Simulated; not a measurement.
`F[BH][GeH2][F]` + `OC(F)(F)F` → `FBOC(F)(F)F` + `[F][GeH3]` at 600 K and 1 bar (cleavage of the B–Ge bond).

Isolated molecules relaxed with PBE0-D4/def2-TZVP; ΔE leaves out vibrations. CCSD(T)/CBS adds triple-zeta CCSD(T) − MP2 to the extrapolated MP2 energy (def2 sets, frozen cores). For Ge outer-core shells are correlated without core-valence functions, which leaves a few kJ/mol of doubt a bond. Scalar relativity is left out up to krypton. Each species was taken in one conformer, which may not be the lowest.

```
         species  CCSD(T)/CBS energy (Eh)  H − E (kJ/mol)  S (J/(mol·K))
`F[BH][GeH2][F]`              -2302.35660           135.5          398.0
     `OC(F)(F)F`               -413.21409           116.8          349.1
   `FBOC(F)(F)F`               -537.90160           148.9          422.5
     `[F][GeH3]`              -2177.72589            97.6          296.3
```

H − E and S are ideal-gas, rigid-rotor, harmonic terms from PBE0-D4/def2-TZVP, for one conformer and one mirror image of each species. 1 Eh = 2625.50 kJ/mol, R = 8.31446 J/(mol·K).

Problem. By hand: ΔE, ΔH, ΔS and ΔG.

Solution. ΔE = (-537.90160) + (-2177.72589) − (-2302.35660) − (-413.21409) = -0.05680 Eh = -149.1 kJ/mol. Δ(H − E) = 148.9 + 97.6 − 135.5 − 116.8 = -5.8, so ΔH = -154.9 kJ/mol. ΔS = 422.5 + 296.3 − 398.0 − 349.1 = -28.3 J/(mol·K). ΔG = -154.9 − 600 × (-28.3)/1000 = -137.9 kJ/mol.

Problem. By hand: the equilibrium constant, and the temperature at which ΔG would vanish if ΔH and ΔS stayed fixed.

Solution. log₁₀ K = −ΔG/(RT ln 10) = 12.0. ΔG = 0 at ΔH/ΔS = 5473 K, far beyond where these terms or the molecules hold.

ΔH outweighs TΔS. A doubt of 5 kJ/mol in ΔE shifts log₁₀ K by 0.4 here. Other conformers and mirror images would add mixing entropy, several J/(mol·K) or more a flexible species. These are equilibria of isolated gas molecules and say nothing of rates. Largest T1 diagnostic: 0.013 (customary marks: 0.02 for closed shells, 0.045 for open ones).

Wall-clock times of runs on species here (5 to 8 atoms): PBE0-D4/def2-TZVP relaxation (4 runs), 8.5 to 21 s each; PBE0-D4/def2-TZVP vibrational analysis (4 runs), 36 to 97 s each. They ran on 2 to 4 threads of Arm Neoverse V1 or Intel Xeon Platinum 8488C (where recorded). Some hosts were shared, and the program was a development build.
